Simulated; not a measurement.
Born–Oppenheimer molecular dynamics of F4H3NSi (9 atoms, charge 0, multiplicity 1). It starts from a rough guess of a transition structure, not a stationary point.

These are results of an electronic-structure code, UKS BLYP/STO-3G, not measurements.

```
ensemble                      : NVE (velocity Verlet)
time step                     : 0.5 fs
steps asked                   : 150
starting velocities drawn for : 300 K
seed                          : 472381
```

Frames 5 fs apart, positions in Å, forces in eV/Å.

Velocities at 5 fs (Å/ps):

```
Si 4.82 -3.32 1.03
F 7.32 -0.79 -1.56
F -7.70 0.52 -4.46
F -7.37 -2.38 1.67
F 5.37 8.41 1.42
H -18.80 10.69 1.69
N -5.89 -1.14 0.23
H 9.46 -3.04 4.04
H 1.74 -7.84 17.72
```

```xyz
9
Properties=species:S:1:pos:R:3:forces:R:3 time_fs=5 energy_less_start_eV=-0.153 T=468
Si -0.847 0.346 -0.084 3.19 -1.73 -0.28
F -0.362 -1.504 -0.725 -0.15 1.26 0.96
F -1.204 0.689 -1.604 -0.52 0.43 -1.87
F -1.941 -0.330 0.855 -1.55 -0.93 1.32
F -0.783 1.851 0.542 0.04 0.88 0.45
H 0.662 -1.183 -0.184 -0.07 -0.36 -1.12
N 1.149 -0.126 0.278 1.38 1.56 1.97
H 1.502 -0.197 1.351 -0.83 0.29 -2.10
H 1.937 0.514 -0.207 -1.49 -1.41 0.68
9
Properties=species:S:1:pos:R:3:forces:R:3 time_fs=10 energy_less_start_eV=-0.347 T=683
Si -0.812 0.325 -0.079 1.07 0.16 -0.04
F -0.330 -1.501 -0.728 -1.58 0.55 -0.07
F -1.245 0.693 -1.634 0.04 -0.08 -0.03
F -1.985 -0.346 0.869 0.02 -0.12 0.09
F -0.756 1.895 0.550 -0.08 -0.86 -0.24
H 0.623 -1.181 -0.277 1.23 0.00 0.13
N 1.124 -0.124 0.294 -2.52 -0.64 -1.31
H 1.457 -0.199 1.235 0.40 -0.39 3.10
H 1.868 0.409 -0.134 1.42 1.37 -1.64
9
Properties=species:S:1:pos:R:3:forces:R:3 time_fs=15 energy_less_start_eV=-0.160 T=477
Si -0.768 0.304 -0.076 -1.55 0.76 -0.31
F -0.313 -1.490 -0.731 -0.42 0.42 -0.22
F -1.285 0.697 -1.665 0.60 -0.41 1.35
F -2.029 -0.364 0.885 1.37 0.56 -0.82
F -0.730 1.929 0.556 -0.06 -1.91 -0.63
H 0.778 -1.195 -0.369 -0.99 0.23 0.65
N 1.086 -0.122 0.308 2.73 0.44 0.96
H 1.394 -0.234 1.392 -0.39 0.45 -2.42
H 1.885 0.433 -0.239 -1.28 -0.54 1.43
9
Properties=species:S:1:pos:R:3:forces:R:3 time_fs=20 energy_less_start_eV=0.015 T=283
Si -0.737 0.289 -0.075 -3.36 1.29 -0.51
F -0.304 -1.474 -0.736 -0.41 0.28 -0.16
F -1.318 0.695 -1.681 0.94 -0.55 1.99
F -2.056 -0.375 0.891 2.06 0.86 -1.21
F -0.705 1.939 0.554 -0.03 -2.28 -0.75
H 0.757 -1.165 -0.323 -0.72 -0.18 0.22
N 1.074 -0.118 0.326 -1.16 -0.63 -2.15
H 1.307 -0.204 1.288 1.06 -0.19 3.22
H 1.766 0.445 -0.153 1.62 1.39 -0.65
9
Properties=species:S:1:pos:R:3:forces:R:3 time_fs=25 energy_less_start_eV=0.008 T=290
Si -0.735 0.287 -0.079 -3.79 2.10 -0.32
F -0.302 -1.455 -0.744 -1.49 -0.25 -0.30
F -1.339 0.687 -1.671 0.96 -0.55 1.89
F -2.057 -0.376 0.882 2.07 0.81 -1.21
F -0.681 1.921 0.543 -0.18 -1.92 -0.66
H 0.627 -1.181 -0.221 1.48 -0.46 -0.29
N 1.067 -0.115 0.335 2.78 1.38 2.75
H 1.341 -0.167 1.435 -0.71 0.19 -2.34
H 1.809 0.602 -0.075 -1.11 -1.31 0.49
9
Properties=species:S:1:pos:R:3:forces:R:3 time_fs=30 energy_less_start_eV=-0.284 T=613
Si -0.762 0.300 -0.085 -1.52 0.17 -0.31
F -0.314 -1.438 -0.754 0.32 -0.14 0.53
F -1.348 0.672 -1.638 0.57 -0.23 0.99
F -2.033 -0.366 0.858 1.36 0.56 -0.70
F -0.658 1.880 0.523 -0.26 -0.76 -0.25
H 0.729 -1.261 -0.199 -0.68 0.97 -0.66
N 1.090 -0.099 0.372 -1.43 -1.25 -1.67
H 1.286 -0.110 1.353 0.37 -0.27 3.21
H 1.748 0.606 0.030 1.28 0.95 -1.15
9
Properties=species:S:1:pos:R:3:forces:R:3 time_fs=35 energy_less_start_eV=-0.365 T=702
Si -0.803 0.315 -0.093 0.96 -1.11 0.07
F -0.325 -1.422 -0.759 0.45 0.26 0.21
F -1.351 0.655 -1.594 -0.17 0.25 -0.78
F -1.993 -0.350 0.826 -0.09 -0.10 0.34
F -0.639 1.829 0.501 -0.36 1.02 0.37
H 0.733 -1.165 -0.302 -0.38 0.28 0.36
N 1.107 -0.091 0.406 0.48 0.63 1.17
H 1.248 -0.091 1.536 0.01 -0.04 -2.60
H 1.816 0.655 -0.008 -0.91 -1.18 0.87
9
Properties=species:S:1:pos:R:3:forces:R:3 time_fs=40 energy_less_start_eV=0.007 T=291
Si -0.835 0.321 -0.102 3.00 -1.65 0.14
F -0.331 -1.403 -0.761 0.11 0.77 0.07
F -1.355 0.640 -1.560 -0.89 0.75 -2.61
F -1.954 -0.335 0.799 -1.84 -1.00 1.74
F -0.625 1.791 0.483 -0.30 2.38 0.86
H 0.668 -1.009 -0.326 0.79 -1.00 0.83
N 1.120 -0.082 0.445 -2.65 -1.01 -3.51
H 1.236 -0.098 1.433 0.55 -0.45 3.07
H 1.805 0.564 0.057 1.23 1.21 -0.59
9
Properties=species:S:1:pos:R:3:forces:R:3 time_fs=45 energy_less_start_eV=-0.041 T=344
Si -0.843 0.313 -0.109 3.71 -1.51 -0.41
F -0.334 -1.375 -0.762 0.71 0.52 0.60
F -1.371 0.635 -1.557 -1.06 0.93 -2.86
F -1.938 -0.333 0.793 -2.52 -1.34 2.36
F -0.614 1.782 0.476 -0.30 2.37 0.82
H 0.741 -1.063 -0.193 -0.08 -0.40 -0.20
N 1.107 -0.080 0.454 1.03 0.46 1.74
H 1.299 -0.181 1.565 -0.36 0.05 -2.46
H 1.908 0.585 0.088 -1.12 -1.07 0.43
9
Properties=species:S:1:pos:R:3:forces:R:3 time_fs=50 energy_less_start_eV=-0.249 T=574
Si -0.821 0.293 -0.120 1.96 -0.37 -0.31
F -0.329 -1.342 -0.755 0.78 -0.55 0.45
F -1.399 0.641 -1.589 -0.50 0.58 -1.32
F -1.951 -0.346 0.815 -1.28 -0.63 1.37
F -0.607 1.802 0.478 -0.39 1.03 0.24
H 0.801 -1.171 -0.092 -0.65 1.48 -0.68
N 1.096 -0.079 0.473 -1.25 -1.98 -1.46
H 1.327 -0.285 1.436 0.26 -0.26 2.61
H 1.894 0.480 0.144 1.08 0.70 -0.90
9
Properties=species:S:1:pos:R:3:forces:R:3 time_fs=55 energy_less_start_eV=-0.372 T=709
Si -0.783 0.271 -0.133 -1.81 1.88 0.28
F -0.314 -1.315 -0.744 0.15 -1.01 -0.51
F -1.433 0.655 -1.637 0.30 0.08 0.49
F -1.980 -0.368 0.854 0.51 0.29 -0.13
F -0.605 1.834 0.484 -0.45 -0.40 -0.37
H 0.748 -1.029 -0.136 0.47 -0.89 -0.34
N 1.083 -0.105 0.488 2.63 -0.03 1.97
H 1.347 -0.377 1.544 -0.56 0.71 -2.01
H 1.961 0.421 0.085 -1.24 -0.63 0.61
9
Properties=species:S:1:pos:R:3:forces:R:3 time_fs=60 energy_less_start_eV=-0.112 T=421
Si -0.759 0.264 -0.143 -3.33 2.81 0.96
F -0.298 -1.300 -0.739 -0.05 -1.61 -1.39
F -1.464 0.669 -1.679 0.89 -0.32 1.61
F -2.003 -0.386 0.892 1.63 0.81 -1.12
F -0.609 1.863 0.485 -0.36 -1.23 -0.70
H 0.776 -1.020 -0.227 0.30 -0.66 1.00
N 1.096 -0.136 0.518 -0.91 -0.54 -2.11
H 1.299 -0.379 1.482 0.51 -0.45 1.88
H 1.905 0.319 0.089 1.33 1.20 -0.14
```

Of the whole run (75 fs, mean temperature of the second half 509 K): The conserved energy stayed within 0.54 meV per atom of its start (net change -0.34 meV per atom), so the integration is sound. The kinetic energy rose, since the run started high on the potential surface and went downhill. A run of 0.075 ps of so small a system gives no equilibrium averages. The orbitals were unrestricted but ended closed-shell. Limits of this set-up: minimal basis.

The run took 7 min on 1 thread of Arm Neoverse V2, with other jobs on the host, peak memory 0.11 GiB.
